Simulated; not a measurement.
Reaction (hydrogenolysis of a B–O bond): `O[B-]1(O)OC=CC=[O+]1` + H₂ → `OBO` + `O=C/C=C\O`

Isolated molecules relaxed with PBE0-D4/def2-TZVP; ΔE leaves out vibrations. CBS: MP2 limit from def2 TZ/QZ plus the TZ coupled-cluster correction, frozen cores. This one scheme is used for every species. DFT in def2-TZVPP. Each species was taken in one conformer, which may not be the lowest.

`O[B-]1(O)OC=CC=[O+]1`:

```xyz
13

O     0.358   -1.860   -0.717
B    -0.272   -1.029    0.232
O    -1.065   -1.585    1.247
O     0.786   -0.189    0.981
C     1.108    0.981    0.618
C     0.444    1.701   -0.360
C    -0.691    1.126   -0.904
O    -1.097   -0.041   -0.628
H     0.707   -2.653   -0.307
H    -1.654   -2.257    0.901
H     1.951    1.418    1.156
H     0.748    2.702   -0.624
H    -1.323    1.687   -1.595
```

H₂:

```xyz
2

H    -0.088    0.059   -0.358
H     0.088   -0.059    0.358
```

`OBO`:

Z-matrix (Å, degrees):
```
B
O 1 1.353
O 1 1.364 2 119.3
H 1 1.198 2 118.4 3 180.0
H 2 0.963 1 112.3 3 0.0
H 3 0.958 1 113.2 2 180.0
```

`O=C/C=C\O`:

Cartesian coordinates in Å:
```
O 0.654 -1.238 -1.067
C 1.127 -0.484 -0.211
C 0.342 0.453 0.527
C -0.995 0.522 0.280
O -1.604 -0.225 -0.601
H 2.208 -0.529 0.000
H 0.798 1.094 1.268
H -1.650 1.212 0.806
H -0.881 -0.805 -1.002
```

CCSD(T)/CBS gives +64.2 kJ/mol.

(1) Another level gave +70.7 kJ/mol. Which?
A. SCS-MP2/def2-TZVPP
B. r2SCAN-D4/def2-TZVPP
C. PBE0/def2-TZVPP
D. PBE/def2-TZVPP

Largest T1 diagnostic among the species: 0.018.

Results:

(1) B. r2SCAN-D4 70.7, PBE0 54.0, SCS-MP2/def2-TZVPP 62.4, PBE 45.5 kJ/mol.

In def2-TZVPP, CCSD(T) changes the Hartree–Fock value by +14.2 kJ/mol (the triples alone add +3.3 kJ/mol) and MP2 changes it by +16.5 kJ/mol. The D4 term adds +16.3 kJ/mol with B3LYP and +9.1 kJ/mol with PBE0; it sums over pairs of atoms, weighted by their polarisabilities, and B3LYP, whose exchange is more repulsive, gets the larger term. From PBE to PBE0 (25 % exact exchange), in def2-TZVPP and without D4, ΔE moves by +8.5 kJ/mol.

B3LYP here is the variant with VWN-RPA as its local correlation; programs differ in this.

CCSD(T)/CBS has its own doubt, a few kJ/mol and more with outer-core shells, so smaller differences from it don't rank the levels.

Wall times of runs on species here (2 to 13 atoms): r2SCAN-D4/def2-TZVPP single point (4 runs), 0.2 to 5.5 s each on 2 threads, plus one NVIDIA H100 GPU for one of the runs; PBE0-D4/def2-TZVPP single point (4 runs), 0.05 to 6.5 s each on 2 threads, plus one NVIDIA H100 GPU for one of the runs; CCSD(T)/def2-TZVPP single point (4 runs), 0.1 to 42 s each on 2 threads, plus one NVIDIA H100 GPU for one of the runs; PBE0-D4/def2-TZVP relaxation (4 runs), 0.15 to 27 s each on 2 threads, plus one NVIDIA H100 GPU for one of the runs; PBE0-D4/def2-TZVP vibrational analysis (2 runs), 0.15 to 84 s each on 2 threads. The processor was AMD EPYC 7R13 (where recorded). Some hosts and some GPUs were shared, and the program was a development build.
